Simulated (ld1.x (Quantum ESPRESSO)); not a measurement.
# Pseudopotential generation for indium: RRKJ, LDA (PZ), fully relativistic.

The input file (ld1.x (Quantum ESPRESSO) 7.5):

```
&input
   title='In', zed=49., rel=2, dft='PZ', iswitch=3,
   config='[Kr] 4d10 5s2 5p0.5', rel_dist='average',
   nld=3, rlderiv=2.65, eminld=-3.0, emaxld=5.0, deld=0.02
 /
 &inputp
   pseudotype=2, tm=.false., lloc=-2, rcloc=2.20,
   nlcc=.true., new_core_ps=.true., rcore=1.55,
   file_pseudopw='In.UPF', file_wfcaegen='ae.wfc', file_wfcncgen='nc.wfc', file_beta='beta', file_chi='chi'
 /
2
5S  1  0   2.00   0.00  1.95  1.95  0.0
5P  2  1   0.50   0.00  2.45  2.45  0.0
 &test
   configts(1)='5s2 5p0.5'
 /
```

Command:

```bash
ld1.x < In.in > In.out
```

The program printed (shortened: banner, matrices, multipoles, cross overlaps and the repeated all-electron block are left out):

```
[... start of the log left out ...]
     s(5P/5P) =  1.000000  <r> =   3.4032  <r2> =   13.4191  r(max) =   2.7406

     ------------------------ End of All-electron run ------------------------

     --------------------- Generating NC pseudopotential ---------------------

      Generating local potential from pseudized AE potential:
      Matching radius rcloc =   2.2000
      Enforcing V''(0)=0 (lloc=-2)

      Local pseudo, rcloc= 2.188 Estimated cut-off energy=     6.70 Ry

      Computing core charge for nlcc:

       r > 1.56 : true rho core
      Core charge pseudized with two Bessel functions
      Integrated core pseudo-charge :  18.19

     Fully relativistic calculation: |psi|^2

     Wfc 5S LC norm =  0.99993753 SC norm =  0.00006009 missing  0.00000238

     Wfc 5P LC norm =  0.99996404 SC norm =  0.00003576 missing  0.00000020

     Wfc 5P LC norm =  0.99996694 SC norm =  0.00002858 missing  0.00000448

      Wfc   5S  rcut= 1.931  Estimated cut-off energy=       32.60 Ry
     l=   0 Node at 0.49444453
      This function has    1 nodes for 0 < r <    1.931

 %%%%%%%%%%%%%%%%%%%%%%%%%%%%%%%%%%%%%%%%%%%%%%%%%%%%%%%%%%%%%%%%%%%%%%%%%%%%%%
     Error in routine compute_phi (1):
     phi has nodes before r_c
 %%%%%%%%%%%%%%%%%%%%%%%%%%%%%%%%%%%%%%%%%%%%%%%%%%%%%%%%%%%%%%%%%%%%%%%%%%%%%%

     stopping ...
```

The run stopped because the RRKJ expansion in Bessel functions gave a pseudo-wave with a node inside its radius.

The run took about 0.11 s on one core of a shared server CPU.
